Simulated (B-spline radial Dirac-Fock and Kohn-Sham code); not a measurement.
**At⁷⁺ 4s: cross section and angular parameters**

System: the At⁷⁺ ion in the configuration 1s2 2s2 2p6 3s2 3p6 3d10 4s2 4p6 4d10 4f14 5s2 5p6 5d10; threshold 1112.0 eV (orbital energy of the model). Calculated with a radial atomic solver, using Dirac-Hartree-Slater photoionisation with a Latter tail; cross sections with all multipoles, angular parameters from the dipole term and its interference with E2.

For linearly polarised light dσ/dΩ = σ/(4π) [1 + β P₂(cos θ) + (δ + γ cos²θ) sin θ cos φ], with θ from the polarisation vector and φ the angle between the beam and the projection of the electron momentum on the plane normal to the polarisation.

```csv
hν (eV),σ (kb),β,γ
1410,28.6,1.707,0.841
1510,26.4,1.727,0.828
2000,?,?,?
2220,16.3,1.803,0.696
2230,16.2,1.804,0.694
4000,6.75,1.861,0.352
5414.7,4.09,1.879,0.148
6170,3.25,1.885,0.064
8540,1.81,1.896,-0.108
12700,0.859,1.907,-0.188
```

Problem. Give the values at 2000 eV.

Solution. σ = 18.8 kb, β = 1.787, γ = 0.740. For an s subshell δ is negligible.
